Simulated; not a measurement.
Level of theory: B3LYP-D3(BJ)/def2-TZVP // PBE0-D3(BJ)/def2-SVP. Gas-phase values, no solvent. One relaxed conformer stands for a flexible species; it need not be the lowest. B3LYP has the VWN-RPA correlation part, as in Gaussian.  In the def2 sets, heavy atoms carry core potentials.

Reference species (SMILES): `C[C](C)([Sn]([OH])([OH])[OH])C` (neutral, multiplicity 1).

| Property | Result |
|---|---|
| HOMO | -7.43 eV |
| vertical ionisation energy (Delta-SCF) | 9.28 eV |
| HOMO–LUMO gap | 6.16 eV |
| LUMO | -1.27 eV |

After one change: the HOMO falls by 0.05 eV; the vertical ionisation energy (Delta-SCF) goes up by 0.15 eV; the HOMO–LUMO gap is nearly the same; the LUMO drops by 0.02 eV.

Problem. Which change was made? The new species is one of these.
A) `[OH][Sn]([OH])([OH])[CH2]c1ccccc1`
B) `[OH][Sn]([OH])([OH])[CH2]C(F)(F)F`
C) `[OH][Sn]([OH])([OH])[c]1ccccc1`
D) `[OH][Sn]([OH])([OH])[CH]1CCCC1`

Solution. C, `[OH][Sn]([OH])([OH])[c]1ccccc1`
